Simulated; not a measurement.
Ac19+, configuration [Xe] 4f14 5d2.

Method: scalar-relativistic Kohn-Sham, PBE, spin-polarised, spherical densities, finite nucleus; open shells are filled with parallel spins first (spin-orbit coupling, left out, can overturn this in heavy ions); Fermi nuclear charge, rms radius 5.6697 fm; computed with a radial shooting solver on a logarithmic mesh with Libxc functionals.

Energy parts (hartree):
total: -25566.8579
kinetic: 29665.3593
electron-nucleus: -63335.3467
Hartree: 8532.5824
exchange-correlation: -429.4527

Orbitals (lengths in bohr, moments of r in powers of bohr; <r^-3> diverges for s and p1/2; r(90%) holds 90 % of the orbital's charge):
orbital  occ.  eigenvalue (hartree)  <1/r>      <r^2>  <r^-3>  r(90%)
1s up       1             -3946.814  115.7  0.0002873       -  0.0264
1s down     1             -3946.814  115.7  0.0002873       -  0.0264
2s up       1             -740.9050  27.25   0.004310       -  0.0939
2s down     1             -740.8871  27.25   0.004310       -  0.0939
2p up       3             -624.9725  23.16   0.003790   41310  0.0909
2p down     3             -624.9573  23.16   0.003790   41310  0.0909
3s up       1             -195.7224  10.08    0.02759       -   0.228
3s down     1             -195.7149  10.08    0.02759       -   0.228
3p up       3             -163.2265  8.915    0.02922    9903   0.237
3p down     3             -163.2182  8.915    0.02922    9903   0.237
3d up       5             -133.5388  8.303    0.02427    1134   0.223
3d down     5             -133.5253  8.303    0.02427    1133   0.223
4s up       1             -59.36761  4.394     0.1280       -   0.482
4s down     1             -59.35118  4.393     0.1280       -   0.482
4p up       3             -48.69480  3.901     0.1479    2573   0.521
4p down     3             -48.67915  3.901     0.1479    2573   0.521
4d up       5             -37.44929  3.529     0.1615   267.5   0.554
4d down     5             -37.43037  3.530     0.1613   267.6   0.554
4f up       7             -25.35850  3.191     0.1625   59.19   0.578
4f down     7             -25.33698  3.193     0.1621   59.26   0.577
5s up       1             -23.18125  2.034     0.5242       -   0.961
5s down     1             -23.08137  2.040     0.5224       -   0.960
5p up       3             -19.68507  1.809     0.6323   674.1    1.06
5p down     3             -19.57059  1.813     0.6311   678.3    1.06
5d up       2             -15.73340  1.588     0.7849   65.07    1.19
5d down     0             -15.61328  1.589     0.7856   65.24    1.19

The highest occupied level is 5d up at -428.13 eV. The spin density at the nucleus is -43.77 e/bohr^3 (1s -0.87, 2s -8.45, 3s 0.39, 4s 7.67, 5s -42.51). For comparison, the ionisation energy in NIST's Atomic Spectra Database is 444 eV (theoretical). In exact Kohn-Sham theory the highest level is minus the ionisation energy, but local and semilocal functionals leave it too shallow, through self-interaction and a potential that decays too fast; potentials with the right tail come closer. Spin moment in Bohr magnetons: 2. The electron density at the nucleus is 5.309e+06 e/bohr^3 (large components only).

Timing: the calculation behind this took 0.25 s of wall time on one thread (processor not recorded).
